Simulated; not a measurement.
Species: Sg3+. Configuration: [Rn] 5f14 6d3 (the NIST ground configuration).

All-electron calculation, scalar-relativistic Kohn-Sham, B86b exchange with PBE correlation, spin-unpolarised, spherical densities, finite nucleus; Fermi nuclear charge, rms radius 5.97 fm (estimated from 0.836 A^(1/3) + 0.57 fm). Program: a radial shooting solver on a logarithmic mesh with Libxc functionals.

Energy parts (hartree):
total: -40454.7734
kinetic: 51251.0464
electron-nucleus: -105657.9043
Hartree: 14567.6781
exchange-correlation: -615.5936

Orbitals (lengths in bohr, moments of r in powers of bohr; r(max) is where P^2 peaks):
| orbital | occ. | eigenvalue (hartree) | <r> | <r^2> | r(max) |
|---|---|---|---|---|---|
| 1s | 2 | -6090.853 | 0.01087 | 0.0001702 | 0.006076 |
| 2s | 2 | -1208.136 | 0.04558 | 0.002492 | 0.03813 |
| 2p | 6 | -941.9427 | 0.04465 | 0.002455 | 0.03432 |
| 3s | 2 | -319.2399 | 0.1183 | 0.01609 | 0.1094 |
| 3p | 6 | -247.5575 | 0.1262 | 0.01853 | 0.1161 |
| 3d | 10 | -198.7408 | 0.1159 | 0.01569 | 0.09577 |
| 4s | 2 | -88.80949 | 0.2530 | 0.07226 | 0.2424 |
| 4p | 6 | -65.54974 | 0.2796 | 0.08870 | 0.2667 |
| 4d | 10 | -46.94450 | 0.2886 | 0.09567 | 0.2692 |
| 4f | 14 | -28.88204 | 0.2762 | 0.08818 | 0.2283 |
| 5s | 2 | -22.30220 | 0.5059 | 0.2862 | 0.4875 |
| 5p | 6 | -14.70545 | 0.5794 | 0.3767 | 0.5516 |
| 5d | 10 | -8.13491 | 0.6615 | 0.4962 | 0.6103 |
| 5f | 14 | -2.12150 | 0.8597 | 0.8752 | 0.7029 |
| 6s | 2 | -4.35478 | 1.079 | 1.299 | 0.9976 |
| 6p | 6 | -2.49898 | 1.357 | 2.063 | 1.216 |
| 6d | 3 | -1.07042 | 1.977 | 4.457 | 1.656 |
| 7s | 0 | -1.09645 | 2.555 | 7.254 | 2.324 |
| 7p | 0 | -0.73760 | 3.313 | 12.19 | 3.036 |

The highest occupied level is 6d at -29.128 eV. The configuration is held as typed, so some empty levels lie below it. For comparison, the ionisation energy in NIST's Atomic Spectra Database is 35.5 eV (semi-empirical). In exact Kohn-Sham theory the highest level is minus the ionisation energy, but local and semilocal functionals leave it too shallow, through self-interaction and a potential that decays too fast; potentials with the right tail come closer.

Beside tabulated values, note that spin-unpolarised runs miss the spin-polarisation part of the exchange energy of open shells, and scalar-relativistic runs lack spin-orbit coupling.

The calculation behind this needed 0.21 s (wall time) on one thread (processor not recorded).
